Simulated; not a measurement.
Harmonic frequencies (cm⁻¹) at PBE0-D4/def2-TZVP from the program: 23, 96, 96, 310, 395, 395, 526, 526, 746, 762, 763, 980, 1049, 1049, 1398, 1454, 1454, 1856, 1856, 1875, 2437, 3071, 3156, 3156.

Q: Which molecule is it?
A. `C[C](=N)[AlH2]`
B. `CC#[N+][AlH3-]`
C. `[OH][In-]([OH])([OH])[OH2+]`
D. `[CH3][AlH][CH]=N`

A: B.

Wall-clock times of runs on species here: PBE0-D4/def2-TZVP vibrational analysis (4 runs), 1.7 to 4.2 min each. They ran on 2 to 4 threads of various AMD EPYC and Arm Neoverse processors. Shared hosts; development build.
